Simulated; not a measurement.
All-electron atom: U in [Rn] 5f3 6d1 7s2 (the NIST ground configuration). All-electron calculation, scalar-relativistic Kohn-Sham, PBE, spin-polarised, spherical densities, finite nucleus; open shells are filled with parallel spins first (spin-orbit coupling, left out, can overturn this in heavy ions); Fermi nuclear charge, rms radius 5.8571 fm. Program: a radial shooting solver on a logarithmic mesh with Libxc functionals.

Unscreened Slater integrals over Kohn-Sham orbitals (eV). They are taken over the spin-up orbitals.

| integral | value |
|---|---|
| F0(6d,6d) | 7.7684 |
| F2(6d,6d) | 3.9477 |
| F4(6d,6d) | 2.5710 |
| F0(6d,5f) | 9.7551 |
| F2(6d,5f) | 3.2235 |
| F4(6d,5f) | 1.7439 |
| G1(6d,5f) | 2.2137 |
| G3(6d,5f) | 1.5487 |
| G5(6d,5f) | 1.1371 |
| F0(6d,7s) | 6.7077 |
| G2(6d,7s) | 2.6707 |
| F0(6d,6p) | 9.4899 |
| F2(6d,6p) | 4.1361 |
| G1(6d,6p) | 4.2555 |
| G3(6d,6p) | 2.6496 |
| F0(5f,5f) | 16.896 |
| F2(5f,5f) | 8.1944 |
| F4(5f,5f) | 5.2735 |
| F6(5f,5f) | 3.8431 |
| F0(5f,7s) | 7.7023 |
| G3(5f,7s) | 0.56783 |
| F0(5f,6p) | 14.622 |
| F2(5f,6p) | 6.7761 |
| G2(5f,6p) | 4.9688 |
| G4(5f,6p) | 3.5786 |
| F0(7s,7s) | 6.1257 |
| F0(7s,6p) | 7.5559 |
| G1(7s,6p) | 0.70679 |
| F0(6p,6p) | 13.493 |
| F2(6p,6p) | 7.3657 |

Derived for the open shells (J is the average intra-shell exchange parameter used in DFT+U). 5f: F4/F2 = 0.644, F6/F2 = 0.469, J = (286 F2 + 195 F4 + 250 F6)/6435 = 0.6733 eV. 6d: Racah B = F2/49 - 5 F4/441 = 0.05142 eV, C = 35 F4/441 = 0.2040 eV, C/B = 3.97, F4/F2 = 0.651, J = (F2 + F4)/14 = 0.4656 eV.

Timing: the run behind this needed 0.37 s on one thread (processor not recorded).
